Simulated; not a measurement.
Values are calculated unless marked as measured or tabulated.
Dispersion coefficients C6 (hartree bohr^6) between ground-configuration atoms and ions, from the Casimir-Polder integral (3/pi) of alpha_A(iw) alpha_B(iw). Level of theory: non-relativistic Kohn-Sham, PBE, spin-polarised, spherical densities, point nucleus (a radial shooting solver on a logarithmic mesh with Libxc functionals). Response by self-consistent Sternheimer equations with the Hartree and adiabatic LDA kernel. For heavy and open-shell atoms this level of theory can miss by tens of per cent.

| C6 | Cd | In+ | Sn2+ | Sb3+ | Te4+ | I5+ | Xe6+ | Cs7+ | Ba8+ |
|---|---|---|---|---|---|---|---|---|---|
| Cd | 520.1 |  |  |  |  |  |  |  |  |
| In+ | 308.6 | 189.5 |  |  |  |  |  |  |  |
| Sn2+ | 213.6 | 133.8 | 95.73 |  |  |  |  |  |  |
| Sb3+ | 159.2 | 101.2 | 73.05 | 56.10 |  |  |  |  |  |
| Te4+ | 124.2 | 79.81 | 58.00 | 44.78 | 35.89 |  |  |  |  |
| I5+ | 99.90 | 64.78 | 47.35 | 36.71 | 29.52 | 24.35 |  |  |  |
| Xe6+ | 82.23 | 53.71 | 39.45 | 30.70 | 24.76 | 20.47 | 17.24 |  |  |
| Cs7+ | 68.89 | 45.29 | 33.40 | 26.07 | 21.08 | 17.46 | 14.74 | 12.62 |  |
| Ba8+ | 58.55 | 38.70 | 28.65 | 22.42 | 18.17 | 15.08 | 12.75 | 10.93 | 9.476 |

Static polarisabilities (bohr^3): Cd ([Kr] 4d10 5s2) 56.26, In+ ([Kr] 4d10 5s2) 27.31, Sn2+ ([Kr] 4d10 5s2) 16.99, Sb3+ ([Kr] 4d10 5s2) 11.79, Te4+ ([Kr] 4d10 5s2) 8.723, I5+ ([Kr] 4d10 5s2) 6.731, Xe6+ ([Kr] 4d10 5s2) 5.355, Cs7+ ([Kr] 4d10 5s2) 4.359, Ba8+ ([Kr] 4d10 5s2) 3.613. The combination rule 2 Ca Cb / ((alpha_b/alpha_a) Ca + (alpha_a/alpha_b) Cb) gives 77.75 for Cd-Xe6+, against 82.23 from the integral.

Timing: 9 timed runs behind this took 1.6 to 2.5 s of wall time each (median 1.7 s), on one thread (processor not recorded).
